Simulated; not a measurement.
Species: Bh2+. Configuration: [Rn] 5f14 6d3.5 7s1 7p0.5 (fractional occupations, a model configuration). Calculated with a radial shooting solver on a logarithmic mesh with Libxc functionals: scalar-relativistic Kohn-Sham, PBE, spin-polarised, spherical densities, finite nucleus; open shells are filled with parallel spins first (spin-orbit coupling, left out, can overturn this in heavy ions); Fermi nuclear charge, rms radius 5.97 fm (estimated from 0.836 A^(1/3) + 0.57 fm).

Unscreened Slater integrals over Kohn-Sham orbitals (hartree). They are taken over the spin-up orbitals.

| integral | value |
|---|---|
| F0(7p,7p) | 0.26779 |
| F2(7p,7p) | 0.14776 |
| F0(7p,6d) | 0.31756 |
| F2(7p,6d) | 0.12429 |
| G1(7p,6d) | 0.067202 |
| G3(7p,6d) | 0.053141 |
| F0(7p,7s) | 0.30004 |
| G1(7p,7s) | 0.16042 |
| F0(7p,5f) | 0.34745 |
| F2(7p,5f) | 0.055323 |
| G2(7p,5f) | 0.014007 |
| G4(7p,5f) | 0.012632 |
| F0(6d,6d) | 0.46665 |
| F2(6d,6d) | 0.24975 |
| F4(6d,6d) | 0.16705 |
| F0(6d,7s) | 0.39567 |
| G2(6d,7s) | 0.14737 |
| F0(6d,5f) | 0.58242 |
| F2(6d,5f) | 0.17232 |
| F4(6d,5f) | 0.085998 |
| G1(6d,5f) | 0.067543 |
| G3(6d,5f) | 0.057231 |
| G5(6d,5f) | 0.045122 |
| F0(7s,7s) | 0.35768 |
| F0(7s,5f) | 0.45280 |
| G3(7s,5f) | 0.022786 |
| F0(5f,5f) | 1.0889 |
| F2(5f,5f) | 0.54966 |
| F4(5f,5f) | 0.36368 |
| F6(5f,5f) | 0.26907 |

Derived for the open shells (J is the average intra-shell exchange parameter used in DFT+U). 6d: Racah B = F2/49 - 5 F4/441 = 0.003203 hartree, C = 35 F4/441 = 0.01326 hartree, C/B = 4.14, F4/F2 = 0.669, J = (F2 + F4)/14 = 0.02977 hartree. 7p: J = F2/5 = 0.02955 hartree.

The run behind this needed 0.4 s on one thread (processor not recorded).
